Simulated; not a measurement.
A short molecular-dynamics run on `F/C=C(/F)C(F)=C(F)F`.

```yaml
crystal:
  periodic: [false, false, false]
  atoms:
    - {symbol: F, position_ang: [0.388236, 1.998672, 0.420976]}
    - {symbol: C, position_ang: [-0.216573, 1.495195, -0.647950]}
    - {symbol: C, position_ang: [-0.565953, 0.216497, -0.711126]}
    - {symbol: F, position_ang: [-1.226017, -0.203957, -1.800337]}
    - {symbol: C, position_ang: [-0.324201, -0.810209, 0.280063]}
    - {symbol: F, position_ang: [-1.368015, -1.586527, 0.595422]}
    - {symbol: C, position_ang: [0.838170, -1.037665, 0.882817]}
    - {symbol: F, position_ang: [1.937668, -0.384713, 0.624370]}
    - {symbol: F, position_ang: [1.009966, -1.941624, 1.807020]}
    - {symbol: H, position_ang: [-0.390081, 2.203033, -1.448354]}
basis:
  gaussian: {orbitals: def2-SVP}
hamiltonian: {xc: {name: r2SCAN}, dispersion: d4}
md: {timestep: 2 fs, n_steps: 20, ensemble: nvt_langevin, temperature: 300, initial_velocities: maxwell_boltzmann, friction: 0.01, seed: 907}
```

```sh
$ dft run in.yaml --threads 4 --pin off --events-out ev --progress --plain --max-ram 11315MiB
```

```csv
step,time (fs),potential energy (eV),kinetic (eV),T (K),conserved (eV)
0,0.0,-17724.3159,0.3490,270,–
1,2.0,-17724.2844,0.3160,244,–
2,4.0,-17724.2046,0.2313,179,–
3,6.0,-17724.1724,0.1865,144,–
4,8.0,-17724.1939,0.2030,157,–
5,10.0,-17724.2358,0.2310,179,–
6,12.0,-17724.2325,0.2430,188,–
7,14.0,-17724.1975,0.2047,158,–
8,16.0,-17724.1613,0.2185,169,–
9,18.0,-17724.1424,0.2653,205,–
10,20.0,-17724.1180,0.2558,198,–
11,22.0,-17724.0924,0.2389,185,–
12,24.0,-17724.1247,0.2607,202,–
13,26.0,-17724.1650,0.2752,213,–
14,28.0,-17724.2277,0.3281,254,–
15,30.0,-17724.2114,0.3009,233,–
16,32.0,-17724.1287,0.2778,215,–
17,34.0,-17724.0605,0.1962,152,–
18,36.0,-17724.0433,0.1953,151,–
19,38.0,-17724.1398,0.2816,218,–
20,40.0,-17724.1895,0.3347,259,–
```

Velocities are drawn at the set temperature; a run this short doesn't reach equilibrium.

Frames (Å, forces in eV/Å):

```xyz
10
time=0.0 fs
F     0.388    1.999    0.421    0.141    0.025    0.205
C    -0.217    1.495   -0.648    0.238    0.606    0.208
C    -0.566    0.216   -0.711   -0.153   -0.715   -0.135
F    -1.226   -0.204   -1.800   -0.153   -0.083   -0.145
C    -0.324   -0.810    0.280   -0.604    0.220   -0.273
F    -1.368   -1.587    0.595   -0.193   -0.182    0.022
C     0.838   -1.038    0.883    0.556   -0.141    0.319
F     1.938   -0.385    0.624    0.249    0.253   -0.111
F     1.010   -1.942    1.807   -0.005   -0.231    0.225
H    -0.390    2.203   -1.448   -0.075    0.248   -0.316
10
time=2.0 fs
F     0.377    1.995    0.428    0.502    0.354    0.865
C    -0.212    1.515   -0.635   -0.652   -0.839   -1.198
C    -0.568    0.207   -0.715    0.273    0.833   -0.034
F    -1.221   -0.209   -1.811   -0.070   -0.020   -0.027
C    -0.327   -0.824    0.280   -0.899    0.813   -0.763
F    -1.371   -1.584    0.603   -0.380   -0.415    0.100
C     0.828   -1.030    0.887    1.649   -0.146    0.432
F     1.946   -0.378    0.622   -0.401   -0.018   -0.021
F     1.013   -1.944    1.798   -0.028   -0.193    0.297
H    -0.366    2.241   -1.459    0.006   -0.368    0.350
10
time=4.0 fs
F     0.367    1.991    0.438    0.802    0.610    1.445
C    -0.208    1.531   -0.624   -1.189   -2.084   -1.941
C    -0.570    0.201   -0.719    0.493    1.740    0.045
F    -1.217   -0.214   -1.821    0.004    0.056    0.069
C    -0.332   -0.835    0.279   -0.719    1.247   -0.950
F    -1.374   -1.581    0.611   -0.575   -0.616    0.157
C     0.822   -1.022    0.891    2.100   -0.116    0.332
F     1.952   -0.370    0.619   -0.864   -0.227    0.067
F     1.016   -1.948    1.789   -0.018   -0.140    0.347
H    -0.340    2.263   -1.453   -0.035   -0.469    0.430
10
time=6.0 fs
F     0.358    1.988    0.449    0.888    0.670    1.654
C    -0.207    1.539   -0.618   -1.267   -2.875   -1.764
C    -0.567    0.200   -0.723    0.456    1.941    0.061
F    -1.212   -0.218   -1.829    0.069    0.151    0.137
C    -0.341   -0.841    0.275    0.075    1.479   -0.738
F    -1.378   -1.578    0.618   -0.748   -0.748    0.179
C     0.822   -1.016    0.896    1.674   -0.041   -0.055
F     1.955   -0.362    0.614   -1.060   -0.354    0.149
F     1.018   -1.953    1.782    0.047   -0.094    0.391
H    -0.319    2.267   -1.430   -0.134   -0.128   -0.013
10
time=8.0 fs
F     0.349    1.987    0.465    0.680    0.463    1.317
C    -0.210    1.536   -0.617   -0.916   -2.691   -1.037
C    -0.565    0.204   -0.725    0.234    1.534   -0.024
F    -1.207   -0.222   -1.834    0.115    0.258    0.173
C    -0.349   -0.843    0.267    0.980    1.424   -0.201
F    -1.383   -1.575    0.623   -0.743   -0.723    0.128
C     0.827   -1.011    0.900    0.763    0.073   -0.605
F     1.956   -0.355    0.611   -1.040   -0.399    0.208
F     1.018   -1.956    1.774    0.133   -0.101    0.460
H    -0.306    2.268   -1.408   -0.206    0.159   -0.418
10
time=10.0 fs
F     0.343    1.987    0.481    0.281    0.071    0.606
C    -0.218    1.524   -0.619   -0.298   -1.203   -0.439
C    -0.564    0.211   -0.729   -0.140    0.513   -0.170
F    -1.202   -0.228   -1.840    0.170    0.382    0.226
C    -0.354   -0.841    0.257    1.399    1.143    0.375
F    -1.392   -1.575    0.626   -0.443   -0.475   -0.023
C     0.832   -1.005    0.902   -0.031    0.060   -0.973
F     1.954   -0.349    0.609   -0.913   -0.383    0.236
F     1.018   -1.960    1.767    0.184   -0.047    0.451
H    -0.303    2.278   -1.400   -0.209   -0.063   -0.288
10
time=12.0 fs
F     0.339    1.987    0.499   -0.145   -0.345   -0.170
C    -0.229    1.512   -0.622    0.389    0.705    0.062
C    -0.562    0.218   -0.734   -0.568   -0.691   -0.318
F    -1.198   -0.232   -1.847    0.228    0.485    0.284
C    -0.355   -0.836    0.247    1.361    0.704    0.879
F    -1.402   -1.576    0.630    0.060   -0.082   -0.241
C     0.836   -0.999    0.900   -0.596   -0.142   -1.073
F     1.951   -0.346    0.607   -0.723   -0.313    0.232
F     1.018   -1.966    1.759    0.188    0.122    0.330
H    -0.306    2.291   -1.396   -0.193   -0.444    0.014
10
time=14.0 fs
F     0.335    1.987    0.516   -0.490   -0.660   -0.842
C    -0.239    1.502   -0.626    0.929    1.700    0.860
C    -0.560    0.221   -0.740   -0.830   -1.454   -0.389
F    -1.194   -0.235   -1.853    0.239    0.513    0.275
C    -0.351   -0.828    0.238    0.859    0.147    1.253
F    -1.413   -1.578    0.633    0.649    0.354   -0.476
C     0.837   -0.994    0.895   -0.815   -0.541   -0.847
F     1.946   -0.345    0.606   -0.467   -0.183    0.190
F     1.018   -1.972    1.752    0.124    0.407    0.098
H    -0.314    2.284   -1.388   -0.198   -0.282   -0.120
10
time=16.0 fs
F     0.330    1.986    0.530   -0.708   -0.802   -1.347
C    -0.245    1.497   -0.627    1.130    1.472    1.708
C    -0.561    0.220   -0.748   -0.803   -1.552   -0.249
F    -1.190   -0.236   -1.858    0.178    0.465    0.167
C    -0.345   -0.820    0.232   -0.014   -0.356    1.325
F    -1.422   -1.580    0.636    1.164    0.711   -0.664
C     0.835   -0.989    0.883   -0.591   -1.066   -0.274
F     1.939   -0.345    0.604   -0.195   -0.019    0.105
F     1.018   -1.978    1.746    0.008    0.742   -0.201
H    -0.342    2.252   -1.383   -0.169    0.404   -0.569
10
time=18.0 fs
F     0.323    1.982    0.543   -0.815   -0.792   -1.685
C    -0.248    1.497   -0.623    0.883    1.056    1.549
C    -0.566    0.215   -0.756   -0.444   -0.946    0.181
F    -1.184   -0.233   -1.862    0.034    0.349   -0.055
C    -0.338   -0.811    0.231   -1.037   -0.685    1.067
F    -1.428   -1.579    0.640    1.488    0.910   -0.765
C     0.832   -0.987    0.868   -0.142   -1.569    0.456
F     1.931   -0.345    0.604    0.138    0.184   -0.020
F     1.018   -1.982    1.738   -0.103    0.981   -0.434
H    -0.390    2.227   -1.403   -0.002    0.513   -0.293
10
time=20.0 fs
F     0.314    1.977    0.553   -0.804   -0.669   -1.761
C    -0.249    1.503   -0.615    0.244    0.689    0.455
C    -0.574    0.209   -0.765    0.142    0.103    0.801
F    -1.178   -0.229   -1.868   -0.164    0.191   -0.342
C    -0.334   -0.805    0.233   -1.849   -0.763    0.614
F    -1.429   -1.574    0.644    1.573    0.921   -0.767
C     0.829   -0.989    0.852    0.180   -1.899    1.042
F     1.921   -0.346    0.606    0.513    0.395   -0.155
F     1.016   -1.984    1.730   -0.153    1.040   -0.518
H    -0.443    2.225   -1.434    0.318   -0.007    0.631
10
time=22.0 fs
F     0.304    1.970    0.558   -0.674   -0.451   -1.532
C    -0.251    1.514   -0.605   -0.401   -0.273   -0.381
C    -0.584    0.203   -0.771    0.686    1.263    1.302
F    -1.171   -0.224   -1.874   -0.333    0.053   -0.572
C    -0.335   -0.801    0.237   -2.029   -0.752    0.318
F    -1.429   -1.567    0.646    1.459    0.793   -0.695
C     0.829   -0.995    0.840    0.087   -1.906    1.202
F     1.913   -0.345    0.606    0.804    0.540   -0.256
F     1.014   -1.985    1.719   -0.131    0.901   -0.427
H    -0.485    2.229   -1.442    0.531   -0.167    1.041
10
time=24.0 fs
F     0.294    1.964    0.561   -0.497   -0.228   -1.151
C    -0.255    1.524   -0.595   -0.653   -1.666   -0.296
C    -0.590    0.200   -0.770    0.920    2.104    1.339
F    -1.166   -0.217   -1.883   -0.368    0.008   -0.558
C    -0.343   -0.798    0.238   -1.540   -0.767    0.323
F    -1.427   -1.557    0.645    1.161    0.560   -0.580
C     0.830   -1.006    0.832   -0.276   -1.447    0.852
F     1.908   -0.344    0.607    0.863    0.539   -0.295
F     1.010   -1.985    1.706   -0.043    0.523   -0.122
H    -0.502    2.222   -1.410    0.432    0.375    0.488
10
time=26.0 fs
F     0.286    1.958    0.562   -0.318   -0.090   -0.728
C    -0.260    1.530   -0.587   -0.547   -2.648    0.324
C    -0.594    0.202   -0.764    0.818    2.307    0.916
F    -1.163   -0.210   -1.891   -0.275    0.066   -0.302
C    -0.353   -0.796    0.238   -0.664   -0.680    0.451
F    -1.423   -1.547    0.642    0.677    0.230   -0.432
C     0.828   -1.021    0.828   -0.686   -0.639    0.172
F     1.905   -0.344    0.609    0.766    0.446   -0.297
F     1.005   -1.985    1.691    0.081   -0.063    0.365
H    -0.500    2.229   -1.359    0.148    1.072   -0.470
10
time=28.0 fs
F     0.278    1.954    0.562   -0.133   -0.093   -0.247
C    -0.267    1.527   -0.579   -0.571   -1.605   -0.121
C    -0.596    0.210   -0.756    0.457    1.784    0.261
F    -1.163   -0.203   -1.900   -0.098    0.198    0.093
C    -0.365   -0.797    0.239    0.280   -0.387    0.444
F    -1.418   -1.535    0.637    0.044   -0.182   -0.238
C     0.825   -1.036    0.822   -0.905    0.190   -0.453
F     1.901   -0.344    0.611    0.582    0.311   -0.292
F     1.001   -1.986    1.677    0.191   -0.645    0.837
H    -0.490    2.282   -1.320    0.153    0.431   -0.285
10
time=30.0 fs
F     0.270    1.951    0.562    0.018   -0.199    0.193
C    -0.275    1.519   -0.572   -0.517    0.660   -0.855
C    -0.598    0.220   -0.748   -0.039    0.738   -0.475
F    -1.164   -0.198   -1.910    0.119    0.358    0.562
C    -0.375   -0.797    0.243    0.985    0.124    0.139
F    -1.412   -1.523    0.631   -0.696   -0.662    0.006
C     0.819   -1.047    0.812   -0.587    0.711   -0.612
F     1.900   -0.343    0.614    0.275    0.133   -0.305
F     0.997   -1.988    1.667    0.219   -0.958    1.046
H    -0.474    2.359   -1.288    0.223   -0.904    0.299
10
time=32.0 fs
F     0.262    1.949    0.563    0.140   -0.309    0.567
C    -0.284    1.513   -0.567   -0.141    2.183   -0.703
C    -0.599    0.234   -0.740   -0.499   -0.648   -1.002
F    -1.164   -0.195   -1.917    0.296    0.511    0.943
C    -0.384   -0.797    0.248    1.388    0.880   -0.453
F    -1.406   -1.512    0.624   -1.481   -1.176    0.270
C     0.810   -1.056    0.799    0.118    0.781   -0.255
F     1.897   -0.343    0.616   -0.011    0.006   -0.358
F     0.994   -1.992    1.660    0.154   -0.954    0.944
H    -0.448    2.402   -1.239    0.037   -1.275    0.046
10
time=34.0 fs
F     0.254    1.946    0.568    0.210   -0.354    0.800
C    -0.292    1.515   -0.563    0.306    2.233    0.098
C    -0.601    0.249   -0.737   -0.764   -1.767   -1.224
F    -1.165   -0.189   -1.922    0.395    0.619    1.151
C    -0.388   -0.796    0.251    1.357    1.537   -1.040
F    -1.403   -1.501    0.617   -2.015   -1.533    0.450
C     0.803   -1.060    0.783    0.895    0.455    0.429
F     1.894   -0.344    0.617   -0.156   -0.039   -0.426
F     0.993   -1.999    1.656    0.027   -0.665    0.581
H    -0.422    2.397   -1.191   -0.256   -0.486   -0.818
10
time=36.0 fs
F     0.248    1.941    0.576    0.213   -0.272    0.823
C    -0.298    1.525   -0.560    0.471    1.160    0.694
C    -0.604    0.258   -0.739   -0.737   -1.783   -1.203
F    -1.166   -0.182   -1.925    0.420    0.635    1.183
C    -0.386   -0.788    0.249    0.733    1.574   -1.288
F    -1.404   -1.495    0.610   -1.991   -1.514    0.440
C     0.797   -1.063    0.768    1.589    0.061    1.112
F     1.890   -0.345    0.617   -0.178   -0.055   -0.471
F     0.991   -2.007    1.653   -0.115   -0.292    0.157
H    -0.406    2.379   -1.179   -0.406    0.486   -1.446
10
time=38.0 fs
F     0.243    1.935    0.586    0.171   -0.095    0.687
C    -0.303    1.538   -0.553    0.219    0.939   -0.118
C    -0.607    0.261   -0.746   -0.484   -0.874   -0.950
F    -1.168   -0.173   -1.923    0.347    0.557    0.982
C    -0.381   -0.773    0.242    0.009    0.871   -0.997
F    -1.409   -1.492    0.603   -1.485   -1.151    0.261
C     0.796   -1.067    0.758    1.752   -0.101    1.412
F     1.887   -0.346    0.615   -0.069   -0.055   -0.470
F     0.989   -2.014    1.651   -0.212   -0.023   -0.139
H    -0.406    2.384   -1.221   -0.247   -0.067   -0.668
10
time=40.0 fs
F     0.240    1.927    0.598    0.071    0.091    0.373
C    -0.305    1.553   -0.548   -0.125    0.792   -1.274
C    -0.610    0.261   -0.757   -0.092    0.420   -0.498
F    -1.169   -0.164   -1.919    0.166    0.407    0.563
C    -0.376   -0.754    0.232   -0.393   -0.241   -0.306
F    -1.416   -1.492    0.595   -0.772   -0.638    0.012
C     0.801   -1.070    0.752    1.202   -0.084    1.332
F     1.884   -0.347    0.612    0.179   -0.031   -0.422
F     0.985   -2.022    1.650   -0.238    0.188   -0.339
H    -0.413    2.396   -1.287    0.002   -0.905    0.560
```

Run time 65 s (4 threads of an Arm Neoverse V1 on a shared host); peak host memory 0.21 GiB.
